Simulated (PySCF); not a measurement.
PySCF input (PW6B95/def2-TZVPD):

```python
from pyscf import gto, scf, dft

mol = gto.M(
    atom='''
    Si   -0.00000000   -0.00000000   -1.16885582
    S     0.00000000    0.00000000    1.02274885
    ''',
    basis='def2-tzvpd',
    charge=0,
    spin=2,
    symmetry='C2v',
    verbose=4,
)

mf = dft.UKS(mol, xc='pw6b95').density_fit(auxbasis='def2-universal-jkfit')
mf.grids.level = 3
mf.conv_tol = 1e-9
mf.max_cycle = 100
mf.max_memory = 1500
mf.kernel()
if not mf.converged:
    mf = mf.newton()
    mf.kernel(mf.make_rdm1())
mf.analyze()
```

End of the output:

```
Extra cycle  E= -688.166915193457  delta_E= -2.55e-11  |g|= 3.2e-06  |ddm|= 9.62e-06
converged SCF energy = -688.166915193457  <S^2> = 2.0100203  2S+1 = 3.0066728
**** SCF Summaries ****
Total Energy =                        -688.166915193457385
Nuclear Repulsion Energy =              54.086257831381609
One-electron Energy =                -1058.607235023256408
Two-electron Energy =                  316.354061998417421
Two-electron Coulomb Energy =          363.439927185621514
DFT Exchange-Correlation Energy =      -47.085865187204099
HOMO-LUMO gap [eV] =                    -0.401060776847246
Wave-function symmetry = B1
alpha occupancy for each irrep:     A1   A2   B1   B2
                                     9    0    4    3
beta  occupancy for each irrep:     A1   A2   B1   B2
                                     8    0    3    3
**** MO energy ****
alpha MO #1 (A1 #1), energy= -89.2531737645123 occ= 1
alpha MO #2 (A1 #2), energy= -66.5209272866126 occ= 1
alpha MO #3 (A1 #3), energy= -8.05293736670543 occ= 1
alpha MO #4 (A1 #4), energy= -5.99476421411332 occ= 1
alpha MO #5 (B2 #1), energy= -5.98301481424449 occ= 1
alpha MO #6 (B1 #1), energy= -5.98178667663683 occ= 1
alpha MO #7 (A1 #5), energy= -5.43861872865255 occ= 1
alpha MO #8 (B2 #2), energy= -3.77334759922967 occ= 1
alpha MO #9 (A1 #6), energy= -3.77305022887426 occ= 1
alpha MO #10 (B1 #2), energy= -3.77133343210678 occ= 1
alpha MO #11 (A1 #7), energy= -0.727461810908032 occ= 1
alpha MO #12 (A1 #8), energy= -0.498856602299 occ= 1
alpha MO #13 (A1 #9), energy= -0.343109145875879 occ= 1
alpha MO #14 (B1 #3), energy= -0.305270152566907 occ= 1
alpha MO #15 (B2 #3), energy= -0.297228177091782 occ= 1
alpha MO #16 (B1 #4), energy= -0.19764475432652 occ= 1
alpha MO #17 (B2 #4), energy= -0.122569636202371 occ= 0
alpha MO #18 (A1 #10), energy= -0.0226658732041898 occ= 0
alpha MO #19 (A1 #11), energy= 0.0138739002477237 occ= 0
alpha MO #20 (B2 #5), energy= 0.0444873083134496 occ= 0
alpha MO #21 (A1 #12), energy= 0.0450284227562499 occ= 0
alpha MO #22 (B1 #5), energy= 0.0458658590041825 occ= 0
alpha MO #23 (A2 #1), energy= 0.0746107728269633 occ= 0
alpha MO #24 (A1 #13), energy= 0.0748924447068 occ= 0
alpha MO #25 (A1 #14), energy= 0.0857482998587966 occ= 0
alpha MO #26 (B1 #6), energy= 0.0990767325880189 occ= 0
alpha MO #27 (B2 #6), energy= 0.0999253941284124 occ= 0
alpha MO #28 (A1 #15), energy= 0.15955968260949 occ= 0
alpha MO #29 (B1 #7), energy= 0.176552971389356 occ= 0
alpha MO #30 (B2 #7), energy= 0.178216171441342 occ= 0
alpha MO #31 (A1 #16), energy= 0.187281930989859 occ= 0
alpha MO #32 (A2 #2), energy= 0.187309416594 occ= 0
alpha MO #33 (A1 #17), energy= 0.191280500335815 occ= 0
alpha MO #34 (B2 #8), energy= 0.251614896926359 occ= 0
alpha MO #35 (B1 #8), energy= 0.253017240943716 occ= 0
alpha MO #36 (A2 #3), energy= 0.291037749877803 occ= 0
alpha MO #37 (A1 #18), energy= 0.291813070007869 occ= 0
alpha MO #38 (A1 #19), energy= 0.317030004482259 occ= 0
alpha MO #39 (B1 #9), energy= 0.333069416561434 occ= 0
alpha MO #40 (B2 #9), energy= 0.333255841265489 occ= 0
alpha MO #41 (A1 #20), energy= 0.348316669177706 occ= 0
alpha MO #42 (A1 #21), energy= 0.437492703052147 occ= 0
alpha MO #43 (B2 #10), energy= 0.475214718268692 occ= 0
alpha MO #44 (B1 #10), energy= 0.477943523638656 occ= 0
alpha MO #45 (A2 #4), energy= 0.518175389281342 occ= 0
alpha MO #46 (A1 #22), energy= 0.518214623204848 occ= 0
alpha MO #47 (B2 #11), energy= 0.536625906126201 occ= 0
alpha MO #48 (B1 #11), energy= 0.537616403995163 occ= 0
alpha MO #49 (A1 #23), energy= 0.548490439195088 occ= 0
alpha MO #50 (A1 #24), energy= 0.612529391470773 occ= 0
alpha MO #51 (A1 #25), energy= 0.935176681179922 occ= 0
alpha MO #52 (B2 #12), energy= 0.960073081252195 occ= 0
alpha MO #53 (B1 #12), energy= 0.960213010507625 occ= 0
alpha MO #54 (A2 #5), energy= 0.961446731415119 occ= 0
alpha MO #55 (A1 #26), energy= 0.962105786137709 occ= 0
alpha MO #56 (B2 #13), energy= 0.997376784771663 occ= 0
alpha MO #57 (B1 #13), energy= 1.00027747958875 occ= 0
alpha MO #58 (A2 #6), energy= 1.01391916483283 occ= 0
alpha MO #59 (A1 #27), energy= 1.0150854587029 occ= 0
alpha MO #60 (A1 #28), energy= 1.03817977486687 occ= 0
alpha MO #61 (B2 #14), energy= 1.14111146402935 occ= 0
alpha MO #62 (B1 #14), energy= 1.14269974738558 occ= 0
alpha MO #63 (A1 #29), energy= 1.19701604563042 occ= 0
alpha MO #64 (B2 #15), energy= 1.24820869348286 occ= 0
alpha MO #65 (B1 #15), energy= 1.24882774286467 occ= 0
alpha MO #66 (A1 #30), energy= 1.58412364046459 occ= 0
alpha MO #67 (B2 #16), energy= 1.61691276797878 occ= 0
alpha MO #68 (A2 #7), energy= 1.61832903138543 occ= 0
alpha MO #69 (A1 #31), energy= 1.61840295610379 occ= 0
alpha MO #70 (B1 #16), energy= 1.61983493530808 occ= 0
alpha MO #71 (B2 #17), energy= 1.6670512781375 occ= 0
alpha MO #72 (B1 #17), energy= 1.66705864720342 occ= 0
alpha MO #73 (A2 #8), energy= 1.71932889904256 occ= 0
alpha MO #74 (A1 #32), energy= 1.71935950530575 occ= 0
alpha MO #75 (A1 #33), energy= 1.73362908589473 occ= 0
alpha MO #76 (B2 #18), energy= 1.90023728347426 occ= 0
alpha MO #77 (B1 #18), energy= 1.90344509315695 occ= 0
alpha MO #78 (A1 #34), energy= 1.95382958063663 occ= 0
alpha MO #79 (B2 #19), energy= 2.06432084844574 occ= 0
alpha MO #80 (B1 #19), energy= 2.06847421340023 occ= 0
alpha MO #81 (A1 #35), energy= 2.38623438833692 occ= 0
alpha MO #82 (B2 #20), energy= 5.98953522674907 occ= 0
alpha MO #83 (B1 #20), energy= 5.99015781633562 occ= 0
alpha MO #84 (A1 #36), energy= 6.22468380076113 occ= 0
alpha MO #85 (B2 #21), energy= 8.91421673475705 occ= 0
alpha MO #86 (B1 #21), energy= 8.91684097134032 occ= 0
alpha MO #87 (A1 #37), energy= 8.96433114066295 occ= 0
alpha MO #88 (A1 #38), energy= 9.82368318827068 occ= 0
alpha MO #89 (A1 #39), energy= 18.5423239620407 occ= 0
beta  MO #1 (A1 #1), energy= -89.248883710925 occ= 1
beta  MO #2 (A1 #2), energy= -66.5149783453654 occ= 1
beta  MO #3 (A1 #3), energy= -8.04939125381672 occ= 1
beta  MO #4 (A1 #4), energy= -5.9831184416498 occ= 1
beta  MO #5 (B2 #1), energy= -5.98125817702815 occ= 1
beta  MO #6 (B1 #1), energy= -5.97657747286397 occ= 1
beta  MO #7 (A1 #5), energy= -5.4323772192868 occ= 1
beta  MO #8 (B2 #2), energy= -3.76936022362082 occ= 1
beta  MO #9 (A1 #6), energy= -3.76421881229765 occ= 1
beta  MO #10 (B1 #2), energy= -3.75754149302013 occ= 1
beta  MO #11 (A1 #7), energy= -0.692332905402186 occ= 1
beta  MO #12 (A1 #8), energy= -0.433956306740324 occ= 1
beta  MO #13 (B2 #3), energy= -0.288092796869192 occ= 1
[...]
```

This is an excited triplet; the ground state of SiS is a closed-shell singlet. The SCF settled on the σ→π* (³Π) occupation, with one unpaired electron in A1 and one in B1, which need not be the lowest triplet at this geometry. The printed gap is negative because it is taken across the two spins: the empty beta σ orbital (-0.212 hartree) lies below the occupied alpha π* orbital (-0.198 hartree).
